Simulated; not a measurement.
The numbers below are computed, except where a source is named.
The californium anion Cf- inside a hard spherical wall (all orbitals vanish at R), configuration held at [Rn] 5f11 7s2 and not refilled when levels cross. Level of theory: scalar-relativistic Kohn-Sham, PBEsol, spin-polarised, spherical densities, finite nucleus; open shells are filled with parallel spins first (spin-orbit coupling, left out, can overturn this in heavy ions); Fermi nuclear charge, rms radius 5.84 fm (estimated from 0.836 A^(1/3) + 0.57 fm) (a radial shooting solver on a logarithmic mesh with Libxc functionals). Eigenvalues in eV for spin up, with the zero of energy where the potential of the charges vanishes at infinity; a dash marks a level that is unbound or too diffuse for the functional's potential to be trusted. A positive occupied level is held by the wall or, in an anion where self-interaction has pushed it up, behind a barrier. The pressure on the wall is -dE/dV.

| R (bohr) | E (hartree) | kinetic (hartree) | e(6s) | e(6p) | e(7s) | e(5f) | e(7p, empty) | e(6d, empty) | pressure (GPa) |
|---|---|---|---|---|---|---|---|---|---|
| 20 | -32905.3135 | 39769.982 | -51.747 | -19.883 | -0.553 | 0.348 | - | - | 0.0188 |
| 15 | -32905.2957 | 39769.899 | -50.231 | -18.499 | 0.254 | 1.888 | - | - | 0.0379 |
| 12 | -32905.2844 | 39769.852 | -48.885 | -17.262 | 0.888 | 3.242 | 2.952 | 3.873 | 0.0773 |
| 10 | -32905.2704 | 39769.877 | -47.903 | -16.334 | 1.447 | 4.216 | 3.846 | 4.758 | 0.247 |
| 7 | -32905.1831 | 39770.183 | -45.390 | -13.927 | 3.623 | 6.697 | 7.580 | 7.503 | 3.22 |
| 6 | -32905.0815 | 39770.537 | -43.786 | -12.427 | 5.553 | 8.295 | 10.855 | 9.408 | 9.66 |
| 5 | -32904.8364 | 39771.422 | -41.201 | -10.073 | 9.490 | 10.920 | 17.357 | 12.660 | 36.3 |
| 3 | -32900.7693 | 39787.602 | -22.902 | 7.906 | 52.963 | 31.192 | 78.842 | 39.144 | 1830 |
| 2.5 | -32894.7461 | 39810.270 | -6.898 | 26.518 | 101.57 | 49.443 | 139.75 | 65.897 | 7260 |
| 1.5 | -32804.3527 | 40114.524 | 157.31 | 235.00 | 567.91 | 187.84 | 671.64 | 333.44 | 298000 |

Timing: 10 timed runs behind this took 0.38 to 4 s of wall time each (median 0.47 s), on one thread (processor not recorded).
